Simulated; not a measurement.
**Energy profile**

The step: C₂H₇BS ([CH3][B]([CH3])[SH]) → CH₃BS ([CH3][B][S]) + CH₄; bonds formed: C2–H4; bonds broken: B1–C2, S3–H4 (atoms numbered as in the saddle structure below).

```xyz
11
angstrom
B -0.5341 -0.4446 -0.1036
C 1.2592 -0.3931 0.1021
S -1.1974 -2.0184 -0.3406
H 0.4280 -1.4087 -0.1021
C -1.0922 1.0103 -0.0188
H 1.9640 -1.2360 0.0869
H 1.5354 0.2806 -0.7070
H 1.3349 0.0802 1.0795
H -2.1776 0.9962 -0.1260
H -0.6761 1.6475 -0.8059
H -0.8443 1.4860 0.9355
```

Electronic energies by CCSD(T) at an estimated basis limit (MP2 extrapolated from triple and quadruple zeta, plus CCSD(T) − MP2 in triple zeta), on PBE0-D4/def2-TZVP structures; C2H7BS, closed shell; no counterpoise correction. Program: an electronic-structure code. Basis: def2-TZVPP and def2-QZVPP. Cores are frozen in the correlated methods. Extrapolation: Hartree–Fock as exp(−7.88 √X), correlation as X^−2.97.

Give the profile in eV, counted from the start structure. (To be estimated.)

The calculation gives:
```json
{"point": "start structure", "eV": "0.000"}
{"point": "saddle", "eV": "2.365"}
{"point": "end structure", "eV": "0.332"}
{"point": "separated: CH3BS (linked as [CH3][B][S]; B1, S3, C5, H9, H10, H11; singlet) + CH4 (C2, H4, H6, H7, H8; singlet)", "eV": "0.379"}
```

The T1 diagnostic stays at or below 0.016. The end structure is not quite a true minimum (one mode of 26i cm⁻¹).

For scale, one of the runs: CCSD(T)/def2-TZVPP, 233 basis functions, launched by `dft run in.yaml --threads 4 --pin off --events-out ev --progress --plain --max-ram 9574MiB`. The run took 75 s on 4 CPU threads of an Arm Neoverse V1 (shared host), with 4.1 GiB of host memory at its peak.
